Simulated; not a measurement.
Reactions of `CCBO`.

Program: an electronic-structure code. Geometries: PBE0-D4/def2-TZVP. ΔE: electronic, gas phase. CBS: MP2 limit from def2 TZ/QZ plus the TZ coupled-cluster correction, frozen cores. This one scheme is used for every species. DFT in def2-TZVPP. B3LYP here is the variant with VWN-RPA as its local correlation; programs differ in this. def2 core potentials past Kr. For Ga, Ge, In outer-core shells are correlated without core-valence functions, which leaves a few kJ/mol of doubt a bond. Scalar relativity is left out up to krypton. One conformer a species, not always the lowest.

```tsv
reaction	CCSD/CBS(def2) (kcal/mol)	B3LYP-D4 (kcal/mol)	ωB97X-V (kcal/mol)	CCSD(T)/CBS(def2) (kcal/mol)
`CCBO` + `[NH2][Ge][O][SiH3]` → `CCB(O)O[SiH3]` + `[NH2][GeH]`	-8.7	-8.5	-8.5	-8.3
`CCBO` + `C[NH][In]([Cl])[Cl]` → `CCBNC` + `[OH][In]([Cl])[Cl]`	-4.7	-5.6	-5.3	-5.0
`CCBO` + `[GaH3]` → `O[BH][GaH2]` + `CC`	4.2	4.2	5.1	4.2
`CCBO` + `C[Si](O)(F)F` → `CCO[Si](C)(F)F` + `BO`	19.5	17.3	17.9	19.5
`CCBO` + CH₃SH → `CSBO` + `CC`	-17.7	-18.8	-18.1	-18.3
`CCBO` + `[SiH3]B[SiH3]` → `CCBB[SiH3]` + `O[SiH3]`	8.6	8.6	9.1	9.0
`CCBO` + `[OH][GeH2][SH]` → `C[O][GeH2][SH]` + `CBO`	9.6	7.7	8.4	9.6
`CCBO` + `CCBO[SiH3]` → `CCB(O)CC` + `BO[SiH3]`	1.5	1.5	1.4	1.2
`CCBO` + `CC(C)C(C)S` → `CC(C)BO` + `CCC(C)S`	0.6	0.3	0.6	0.9
`CCBO` + `CBC(C)F` → `CBBO` + `CCC(C)F`	11.9	12.5	11.8	11.9
```

Largest T1 diagnostic: 0.015, for `[NH2][GeH]`.

Wall-clock times of runs on species here (4 to 18 atoms): PBE0-D4/def2-TZVPP single point (30 runs), 0.35 to 22 s each on 2 to 8 threads, plus one NVIDIA H100 GPU for 3 of the runs; PBE0-D4/def2-TZVP vibrational analysis (22 runs), 7.5 s to 4.3 min each on 2 to 4 threads. They ran on various AMD EPYC, Arm Neoverse and Intel Xeon processors (where recorded). Some hosts and some GPUs were shared with other jobs. The program was a development build.
